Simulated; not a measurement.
The numbers below are computed, except where a source is named.
Fe IV, configuration [Ar] 3d4 4d1 (not the ground configuration). Code: a radial shooting solver on a logarithmic mesh with Libxc functionals. Model: non-relativistic Kohn-Sham, AM05, spin-polarised, spherical densities, point nucleus; open shells are filled with parallel spins first.

Unscreened Slater integrals over Kohn-Sham orbitals (hartree). They are taken over the spin-up orbitals. Empty in this configuration: 4s.

\begin{tabular}{lr}
integral & value \\ \hline
F0(4d,4d) & 0.28194 \\
F2(4d,4d) & 0.14908 \\
F4(4d,4d) & 0.10055 \\
F0(4d,3d) & 0.37285 \\
F2(4d,3d) & 0.072357 \\
F4(4d,3d) & 0.032362 \\
G0(4d,3d) & 0.028277 \\
G2(4d,3d) & 0.029697 \\
G4(4d,3d) & 0.021807 \\
F0(4d,3p) & 0.37552 \\
F2(4d,3p) & 0.065173 \\
G1(4d,3p) & 0.025713 \\
G3(4d,3p) & 0.020567 \\
F0(4d,3s) & 0.37676 \\
G2(4d,3s) & 0.023203 \\
F0(4d,4s) & 0.32523 \\
G2(4d,4s) & 0.12406 \\
F0(3d,3d) & 1.0012 \\
F2(3d,3d) & 0.47672 \\
F4(3d,3d) & 0.29935 \\
F0(3d,3p) & 1.0376 \\
F2(3d,3p) & 0.49979 \\
G1(3d,3p) & 0.61412 \\
G3(3d,3p) & 0.37729 \\
F0(3d,3s) & 1.0538 \\
G2(3d,3s) & 0.46941 \\
F0(3d,4s) & 0.51811 \\
G2(3d,4s) & 0.056741 \\
F0(3p,3p) & 1.0847 \\
F2(3p,3p) & 0.54523 \\
F0(3p,3s) & 1.1016 \\
G1(3p,3s) & 0.73118 \\
F0(3p,4s) & 0.52439 \\
G1(3p,4s) & 0.040701 \\
F0(3s,3s) & 1.1201 \\
F0(3s,4s) & 0.52636 \\
G0(3s,4s) & 0.029791 \\
F0(4s,4s) & 0.41326 \\
\end{tabular}

Derived for the open shells (J is the average intra-shell exchange parameter used in DFT+U). 3d: Racah B = F2/49 - 5 F4/441 = 0.006335 hartree, C = 35 F4/441 = 0.02376 hartree, C/B = 3.75, F4/F2 = 0.628, J = (F2 + F4)/14 = 0.05543 hartree. 4d: Racah B = F2/49 - 5 F4/441 = 0.001902 hartree, C = 35 F4/441 = 0.007980 hartree, C/B = 4.19, F4/F2 = 0.674, J = (F2 + F4)/14 = 0.01783 hartree.

Time and hardware: the calculation behind this took 0.13 s of wall time on one thread (processor not recorded).
